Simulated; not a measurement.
Task: Numerical settings for the californium ion Cf63+, [Ar] 3d10 4s2 4p5. All-electron calculation, scalar-relativistic Kohn-Sham, PBEsol, spin-polarised, spherical densities, point nucleus; open shells are filled with parallel spins first (spin-orbit coupling, left out, can overturn this in heavy ions). Program: a radial shooting solver on a logarithmic mesh with Libxc functionals. The defaults (mesh step 0.008 in ln r, mesh end at 40 bohr or more with all orbitals vanishing there, Anderson mixing 0.5 over 9 steps, residual threshold near 1e-9 with the energy settled to 1e-9 hartree or 1e-11 of itself, here a cap of 54 iterations) give E = -29565.421 hartree and 4p at -4486.9 eV in 14 iterations. Run on one thread of a shared host, so times are rough (Arm Neoverse V1): 0.2 s of CPU time, 0.2 s wall, 14 iterations on 2476 mesh points. One setting is changed at a time: mesh step in ln r 0.005; mesh step in ln r 0.003; mesh step in ln r 0.12; mesh end (bohr) 3; mesh end (bohr) 8; residual threshold 1e-05; residual threshold 1e-13; mixing 0.05; linear mixing, mixing 0.2; linear mixing, mixing 1; mixing history 2; iteration cap 3. Which runs fail to converge, and which converge to a wrong energy?

Result: Not converged within the cap: mesh step in ln r 0.12; linear mixing, mixing 0.2; iteration cap 3. No run marked as converged misses the energy by more than 1 mhartree.
